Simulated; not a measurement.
Reaction (cleavage of the B–Si bond): `B[SiH2]B(C)[SiH3]` + `C=CCN[SiH3]` → `BN([SiH3])CC=C` + `CB([SiH3])[SiH3]`

Isolated molecules relaxed with PBE0-D4/def2-TZVP; ΔE leaves out vibrations. CCSD(T)/CBS is the MP2 limit (def2-TZVPP, def2-QZVPP) plus CCSD(T) − MP2 in def2-TZVPP, frozen cores. Functionals use def2-TZVPP. B3LYP here is the variant with VWN-RPA as its local correlation; programs differ in this. One conformer a species, not always the lowest.

| level | ΔE (kJ/mol) | difference from CCSD(T)/CBS |
| --- | --- | --- |
| PBE-D4 | -150.1 | 10.7 |
| r2SCAN-D4 | -154.3 | 6.5 |
| PBE0-D4 | -153.2 | 7.6 |
| B3LYP-D4 | -161.0 | -0.2 |
| ωB97X-V | -159.1 | 1.7 |
| ωB97M-V | -164.5 | -3.7 |
| B2PLYP | -162.1 | -1.3 |
| PBE | -147.1 | 13.7 |
| r2SCAN | -153.6 | 7.2 |
| PBE0 | -150.7 | 10.1 |
| B3LYP | -156.2 | 4.6 |
| HF/def2-TZVPP | -157.7 | 3.1 |
| MP2/def2-TZVPP | -170.6 | -9.8 |
| SCS-MP2/def2-TZVPP | -168.8 | -8.0 |
| CCSD/def2-TZVPP | -161.6 | -0.8 |
| CCSD(T)/def2-TZVPP | -163.2 | -2.4 |
| HF/def2-QZVPP | -157.9 | 2.9 |
| MP2/def2-QZVPP | -169.3 | -8.5 |
| SCS-MP2/def2-QZVPP | -167.5 | -6.7 |
| HF/CBS(def2) | -157.9 | 2.9 |
| MP2/CBS(def2) | -168.2 | -7.4 |
| CCSD/CBS(def2) | -159.2 | 1.6 |
| CCSD(T)/CBS | -160.8 | 0 |

Largest T1 diagnostic among the species: 0.015.

From PBE to PBE0 (25 % exact exchange), in def2-TZVPP and without D4, ΔE moves by −3.6 kJ/mol. The D4 term adds −4.8 kJ/mol with B3LYP and −2.5 kJ/mol with PBE0; it sums over pairs of atoms, weighted by their polarisabilities, and B3LYP, whose exchange is more repulsive, gets the larger term.

CCSD(T)/CBS has its own doubt, a few kJ/mol and more with outer-core shells, so smaller differences from it don't rank the levels.

Wall times of runs on species here (13 to 16 atoms): PBE0-D4/def2-TZVPP single point (4 runs), 1.8 to 4.2 s each on 2 to 4 threads, plus one NVIDIA H100 GPU for one of the runs; CCSD(T)/def2-TZVPP single point (4 runs), 6 s to 6.2 min each on 2 to 4 threads, plus one NVIDIA H100 GPU for one of the runs. They ran on AMD EPYC 7R13 or AMD EPYC 9R45 (where recorded). Some hosts and some GPUs were shared with other jobs. The program was a development build.
